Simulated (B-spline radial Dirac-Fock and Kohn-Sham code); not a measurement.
Magnetic form factor of the 4f shell of Lr⁵³⁺

System: Lr⁵³⁺, 1s2 2s2 2p6 3s2 3p6 3d10 4s2 4p6 4d10 4f4.

The run's input, task.json:

```json
{"items": [{
  "Z": 103,
  "q": 53,
  "cfg": [[1, 0, 2], [2, 0, 2], [2, 1, 6], [3, 0, 2], [3, 1, 6], [3, 2, 10], [4, 0, 2], [4, 1, 6], [4, 2, 10], [4, 3, 4]],
  "A": 266,
  "rrms": 5.9465,
  "do": ["scatter"],
  "s": [0.0, 0.07, 0.09, 0.11, 0.14, 0.17, 0.21, 0.26, 0.32, 0.39, 0.48, 0.6, 0.74, 0.92, 1.13, 1.4, 1.73, 2.14, 2.65, 3.28, 4.05, 5.01, 6.2],
  "pz": [0, 0.1, 0.2, 0.3, 0.4, 0.5, 0.6, 0.8, 1.0, 1.2, 1.4, 1.6, 1.8, 2.0, 2.5, 3.0, 4.0, 5.0, 7.0, 10.0, 15.0, 20.0, 30.0, 40.0, 60.0, 100.0],
  "hv_scatter": [1000, 5000, 8047.8, 10000, 20000, 30000, 50000, 200000]
}]}
```

Command: `python xray_run.py task.json out`

These are calculated numbers from a radial B-spline solver; the model is configuration-average Dirac-Fock orbitals. ⟨j_K⟩ is the integral of the 4f radial density with the spherical Bessel function j_K(4πsr), s = sin θ/λ.

Hund's rules give S = 2, L = 6, J = 4 for 4f4, so g = 0.600, and the dipole approximation is F = ⟨j0⟩ + C₂⟨j2⟩ with C₂ = (2 − g)/g = 2.333.

```csv
s (Å⁻¹),⟨j0⟩,⟨j2⟩,⟨j4⟩,⟨j6⟩,F (dipole)
0,1.0000,0.0000,0.0000,0.0000,1.0000
0.07,0.9973,0.0011,0.0000,0.0000,0.9998
0.09,0.9956,0.0018,0.0000,0.0000,0.9997
0.11,0.9934,0.0026,0.0000,0.0000,0.9996
0.14,0.9894,0.0042,0.0000,0.0000,0.9993
0.17,0.9844,0.0062,0.0000,0.0000,0.9989
0.21,0.9762,0.0095,0.0000,0.0000,0.9983
0.26,0.9638,0.0144,0.0001,0.0000,0.9973
0.32,0.9456,0.0215,0.0002,0.0000,0.9958
0.39,0.9203,0.0314,0.0004,0.0000,0.9934
0.48,0.8816,0.0462,0.0009,0.0000,0.9893
0.6,0.8208,0.0689,0.0020,0.0000,0.9815
0.74,0.7397,0.0979,0.0044,0.0001,0.9682
0.92,0.6255,0.1361,0.0096,0.0004,0.9431
1.13,0.4887,0.1766,0.0191,0.0013,0.9007
1.4,0.3243,0.2146,0.0363,0.0037,0.8251
```

Radial moments of the shell: ⟨r²⟩ = 0.07395, ⟨r⁴⟩ = 0.008589, ⟨r⁶⟩ = 0.001445 in powers of bohr.
